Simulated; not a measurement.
Values are calculated unless marked as measured or tabulated.
Species: La2+. Configuration: [Xe] 5d1. Code: a radial shooting solver on a logarithmic mesh with Libxc functionals. Model: scalar-relativistic Kohn-Sham, exchange-only B88, spin-polarised, spherical densities, point nucleus; open shells are filled with parallel spins first (spin-orbit coupling, left out, can overturn this in heavy ions).

Local quantities along the radius. ELF = 1/(1 + alpha^2) is the electron localisation function; alpha = (tau - tau_W)/tau_unif compares the Pauli kinetic energy density with that of the uniform gas (summed over spins); r v_xc is r times the local exchange-correlation potential of spin up (hartree bohr); -r V(r) is the screened charge that the Kohn-Sham potential of spin up presents (atomic units); s = |grad rho|/(2 (3 pi^2)^(1/3) rho^(4/3)) is the reduced gradient. tau is taken from the large components.

r (bohr)    ELF    alpha   r v_xc  -r V(r)       s
0.002115  0.999  0.02608  -0.1553    56.40  0.5990
0.002443  0.999  0.02725  -0.1691    56.30  0.5766
0.002821  0.999  0.02878  -0.1847    56.18  0.5589
0.003284  0.999  0.03089  -0.2032    56.03  0.5448
0.003793  0.999  0.03348  -0.2226    55.88  0.5356
0.00438   0.999  0.03684  -0.2440    55.70  0.5304
0.005058  0.998  0.04121  -0.2673    55.49  0.5290
0.005889  0.998  0.04736  -0.2938    55.23  0.5317
0.006801  0.997  0.05521  -0.3204    54.96  0.5383
0.007854  0.996  0.06592  -0.3482    54.65  0.5492
0.009143  0.993  0.08183  -0.3783    54.27  0.5654
0.01056   0.989   0.1036  -0.4068    53.86  0.5855
0.01219   0.982   0.1354  -0.4345    53.40  0.6103
0.01408   0.967   0.1833  -0.4604    52.88  0.6393
0.0164    0.936   0.2620  -0.4848    52.26  0.6727
0.01894   0.874   0.3790  -0.5042    51.59  0.7028
0.02187   0.763   0.5578  -0.5197    50.85  0.7232
0.02546   0.592   0.8300  -0.5324    49.98  0.7183
0.0294    0.434    1.141  -0.5429    49.06  0.6701
0.03395   0.340    1.395  -0.5559    48.04  0.5711
0.03921   0.327    1.436  -0.5805    46.93  0.4435
0.04565   0.399    1.227  -0.6323    45.65  0.3314
0.05272   0.528   0.9457  -0.7030    44.33  0.2834
0.06089   0.657   0.7233  -0.7760    42.90  0.2922
0.07088   0.736   0.5991  -0.8393    41.25  0.3424
0.08186   0.743   0.5877  -0.8784    39.57  0.4093
0.09454   0.675   0.6943  -0.8948    37.78  0.4751
0.1092    0.527   0.9482  -0.8923    35.88  0.5077
0.1271    0.369    1.306  -0.8844    33.77  0.4562
0.1468    0.334    1.412  -0.9040    31.70  0.3287
0.1695    0.435    1.139  -0.9872    29.60  0.2285
0.1974    0.617   0.7877   -1.103    27.36  0.2310
0.2279    0.734   0.6023   -1.175    25.21  0.3137
0.2632    0.756   0.5682   -1.184    23.08  0.4420
0.304     0.656   0.7245   -1.128    20.99  0.5927
0.3539    0.372    1.298   -1.024    18.84  0.6865
0.4087    0.199    2.006  -0.9335    16.83  0.5169
0.472     0.292    1.558  -0.9768    14.96  0.2294
0.5495    0.606   0.8064   -1.160    13.14  0.1923
0.6346    0.757   0.5660   -1.239    11.44  0.3147
0.7329    0.747   0.5819   -1.222    9.841  0.4769
0.8464    0.609   0.8008   -1.136    8.421  0.6409
0.9854    0.369    1.306   -1.018    7.121  0.7363
1.138     0.260    1.686  -0.9351    6.079  0.6431
1.314     0.365    1.320  -0.9375    5.240  0.4868
1.53      0.630   0.7657  -0.9917    4.539  0.4849
1.767     0.766   0.5520  -0.9925    3.973  0.6225
2.041     0.758   0.5647  -0.9374    3.509  0.8428
2.357     0.632   0.7623  -0.8452    3.152   1.145
2.744     0.385    1.263  -0.7297    2.876   1.578
3.169     0.170    2.210  -0.6210    2.688   2.127
3.659     0.064    3.827  -0.5223    2.551   2.846
4.26      0.023    6.469  -0.4311    2.442   3.917
4.92      0.009    10.62  -0.3572    2.361   5.576
5.682     0.003    18.98  -0.2952    2.296   8.606
6.562     0.001    39.42  -0.2425    2.243   14.57
7.639     0.000    104.8  -0.1938    2.194   28.25
8.822     0.000    331.9  -0.1546    2.155   59.08

On this mesh the ELF has minima near r = 0.039, 0.15, 0.41, 1.1 bohr, which separate the shells, and maxima near 0.0010 (1.00), 0.082 (0.74), 0.26 (0.76), 0.63 (0.76), 1.8 (0.77).

Self-consistent cycle (total energy in hartree, residual of the potential): 1: -8488.649148, 6e+00; 2: -8490.100840, 3e+00; 3: -8490.547957, 4e-01; 4: -8490.554782, 5e-02; 5: -8490.555553, 1e-02; 6: -8490.556547, 6e-04; 7: -8490.556535, 3e-04; 8: -8490.556534, 3e-05; 9: -8490.556534, 1e-05; 10: -8490.556534, 5e-06; 11: -8490.556534, 8e-07; 12: -8490.556534, 2e-08; 13: -8490.556534, 2e-08; 14: -8490.556534, 1e-09.

Timing: the calculation behind this took 0.33 s on one thread (processor not recorded).
